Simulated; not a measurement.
Values are calculated unless marked as measured or tabulated.
Question: All-electron atom: Np XLIII in [Kr] 4d10 4f5 (the NIST ground configuration). Code: a radial shooting solver on a logarithmic mesh with Libxc functionals. Model: Dirac Kohn-Sham, relativistic LDA (MacDonald-Vosko exchange, VWN5 correlation), spin-unpolarised, spherical densities, finite nucleus; open shells fill j = l - 1/2 first; Fermi nuclear charge, rms radius 5.7436 fm. Some entries of the table are withheld. Estimate them.

orbital,occ.,eigenvalue (hartree),<r^2> (bohr^2),<r> (bohr)
1s1/2,2,-4392.994,0.0002568,0.01351
2s1/2,2,-876.3350,0.003771,0.05588
2p1/2,2,-848.7932,0.002590,(1)
2p3/2,4,-702.6806,0.003749,(2)
3s1/2,2,-268.8020,0.02416,0.1449
3p1/2,2,-256.1601,0.02163,(3)
3p3/2,4,-222.0153,0.02754,(4)
3d3/2,4,-201.8829,0.02058,0.1326
3d5/2,6,-194.9336,0.02214,0.1379
4s1/2,2,-110.5300,0.1035,0.3028
4p1/2,2,-104.7953,0.1017,0.2989
4p3/2,4,-94.68188,0.1229,0.3293
4d3/2,4,-85.58811,0.1168,(5)
4d5/2,6,-83.59968,0.1228,(6)
4f5/2,5,-72.18981,(7),0.3010
4f7/2,0,-71.60248,(8),0.3047

Answer: 
(1) 2p1/2 <r> (bohr): 0.04517
(2) 2p3/2 <r> (bohr): 0.05546
(3) 3p1/2 <r> (bohr): 0.1359
(4) 3p3/2 <r> (bohr): 0.1540
(5) 4d3/2 <r> (bohr): 0.3191
(6) 4d5/2 <r> (bohr): 0.3275
(7) 4f5/2 <r^2> (bohr^2): 0.1033
(8) 4f7/2 <r^2> (bohr^2): 0.1057

Run time: the calculation behind this took 0.1 s of wall time on one thread (processor not recorded).
